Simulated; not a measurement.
Reactions of `CC[SiH](F)S`.

Calculated with an electronic-structure code (gas phase, PBE0-D4/def2-TZVP geometries, no zero-point term in ΔE). CCSD(T)/CBS adds triple-zeta CCSD(T) − MP2 to the extrapolated MP2 energy (def2 sets, frozen cores). This one scheme is used for every species. Triplets are unrestricted, without spin–orbit coupling. For Ga outer-core shells are correlated without core-valence functions, which leaves a few kJ/mol of doubt a bond. Scalar relativity is left out up to krypton. Each species was taken in one conformer, which may not be the lowest. Close contacts that the SMILES don't draw, and that count in the energies: Ga···S 2.65 Å in `F[SiH](S)[O][GaH2]`.

(1) Order these by ΔE at CCSD(T)/CBS, lowest first. (Best estimate.)
A. `CC[SiH](F)S` + `C[SiH2][SiH2]N` → `N[SiH2][SiH](F)S` + `CC[SiH2]C`
B. `CC[SiH](F)S` → `CC(F)S[SiH3]`
C. `CC[SiH](F)S` → H–F + `CC[Si]S`
D. `CC[SiH](F)S` + CH₃SH → `CS[SiH](F)S` + ethane
E. `CC[SiH](F)S` + `[OH][GaH2]` → `F[SiH](S)[O][GaH2]` + ethane
F. `CC[SiH](F)S` + H₂ → `CC[SiH2]S` + H–F
G. `CC[SiH](F)S` + H₂O → `CC[SiH](O)F` + H₂S
H. `CC[SiH](F)S` → `[CH2]` (triplet) + `C[SiH](F)S`

Largest T1 diagnostic: 0.015, for `[OH][GaH2]`.

Results:

(1) E (-143.0 kJ/mol), D (-64.8 kJ/mol), G (-43.0 kJ/mol), A (+9.3 kJ/mol), F (+123.9 kJ/mol), B (+266.0 kJ/mol), C (+318.0 kJ/mol), H (+424.5 kJ/mol).

Wall-clock times of runs on species here (2 to 14 atoms): PBE0-D4/def2-TZVP relaxation (19 runs), 0.15 to 74 s each; PBE0-D4/def2-TZVP vibrational analysis (17 runs), 0.15 s to 6.8 min each. They ran on 2 to 4 threads of various AMD EPYC, Arm Neoverse and Intel Xeon processors (where recorded). Some hosts were shared, and the program was a development build.
